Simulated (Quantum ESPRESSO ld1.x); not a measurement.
The run below uses ld1.x (Quantum ESPRESSO 7.5).

```
 &input
    atom='Fr',
    iswitch=1,
    rel=1,
    lsd=1,
    dft='PW',
    config='[Hg] 6p2.5 7s0.5 6d0 7p0',
    verbosity='high',
    prefix='ld1',
    max_out_wfc=37,
    file_charge='ld1.rho',
 /
```

It prints (banner and zero overlaps left out):

```
     Program LD1 v.7.5 starts

     --------------------------- All-electron run ----------------------------

     scalar relativistic calculation

     atomic number is 87.00
     dft =PW   lsd =1 sic =0 latt =0  beta=0.20 tr2=1.0E-14
     Exchange-correlation= PW
                           (   1   4   0   0   0   0   0)
     mesh =2135 r(mesh) = 100.09221 a.u. xmin = -8.00 dx = 0.00800
     1 Ry =  13.60569312 eV, c = 137.03599908

     n l     nl                  e(Ry)          e(Ha)          e(eV)
     1 0     1S 1( 1.00)   -7451.806590646   -3725.903295323-101386.9936842
     2 0     2S 1( 1.00)   -1365.915344173    -682.957672086 -18584.2250048
     2 1     2P 1( 3.00)   -1155.051400795    -577.525700398 -15715.2749005
     3 0     3S 1( 1.00)    -339.303680797    -169.651840398  -4616.4617564
     3 1     3P 1( 3.00)    -279.910786642    -139.955393321  -3808.3802649
     4 0     4S 1( 1.00)     -84.436958484     -42.218479242  -1148.8233454
     4 1     4P 1( 3.00)     -65.001138382     -32.500569191   -884.3855415
     3 2     3D 1( 5.00)    -223.971502926    -111.985751463  -3047.2875371
     5 0     5S 1( 1.00)     -19.467798101      -9.733899051   -264.8728867
     5 1     5P 1( 3.00)     -13.699656401      -6.849828201   -186.3933209
     4 2     4D 1( 5.00)     -43.981802476     -21.990901238   -598.4029075
     6 0     6S 1( 1.00)      -5.065976628      -2.532988314    -68.9261234
     5 2     5D 1( 5.00)      -7.367804891      -3.683902446   -100.2440923
     4 3     4F 1( 7.00)     -21.148048630     -10.574024315   -287.7338598
     6 1     6P 1( 2.50)      -3.680224377      -1.840112189    -50.0720035
     7 0     7S 1( 0.50)      -2.077086693      -1.038543346    -28.2602041
     6 2     6D 1( 0.00)      -2.222050835      -1.111025418    -30.2325418
     7 1     7P 1( 0.00)      -1.634972609      -0.817486305    -22.2449356
     1 0     1S 2( 1.00)   -7451.799272212   -3725.899636106-101386.8941119
     2 0     2S 2( 1.00)   -1365.911524015    -682.955762008 -18584.1730289
     2 1     2P 2( 3.00)   -1155.046114461    -577.523057230 -15715.2029763
     3 0     3S 2( 1.00)    -339.299111544    -169.649555772  -4616.3995886
     3 1     3P 2( 3.00)    -279.905837062    -139.952918531  -3808.3129224
     4 0     4S 2( 1.00)     -84.429865024     -42.214932512  -1148.7268339
     4 1     4P 2( 3.00)     -64.993480718     -32.496740359   -884.2813536
     3 2     3D 2( 5.00)    -223.966885287    -111.983442644  -3047.2247109
     5 0     5S 2( 1.00)     -19.449177559      -9.724588780   -264.6195414
     5 1     5P 2( 3.00)     -13.678079756      -6.839039878   -186.0997557
     4 2     4D 2( 5.00)     -43.973457295     -21.986728647   -598.2893655
     6 0     6S 2( 1.00)      -4.929031520      -2.464515760    -67.0628903
     5 2     5D 2( 5.00)      -7.328706623      -3.664353311    -99.7121333
     4 3     4F 2( 7.00)     -21.139213344     -10.569606672   -287.6136496
     6 1     6P 2( 0.00)      -3.523009694      -1.761504847    -47.9329888
     7 0     7S 2( 0.00)      -1.981287684      -0.990643842    -26.9567922
     6 2     6D 2( 0.00)      -2.081274682      -1.040637341    -28.3171846
     7 1     7P 2( 0.00)      -1.563189145      -0.781594572    -21.2682718

     final scf error:  7.2E-15 reached in  26 iterations

     Etot =  -48484.111082 Ry,  -24242.055541 Ha, -659659.936721 eV
     Total magnetization:    3.00 Bohr mag.

     Ekin =   55854.196193 Ry,   27927.098096 Ha,  759935.053033 eV
     Encl = -121593.039117 Ry,  -60796.519559 Ha,-1654357.576119 eV
     Eh   =   18082.827077 Ry,    9041.413538 Ha,  246029.396003 eV
     Exc  =    -828.095235 Ry,    -414.047617 Ha,  -11266.809638 eV
```

Run on one thread of a shared host, so times are rough (Intel(R) Xeon(R) Processor @ 2.60GHz): 1 s of CPU time, 1.1 s wall, 26 iterations on 2135 mesh points.
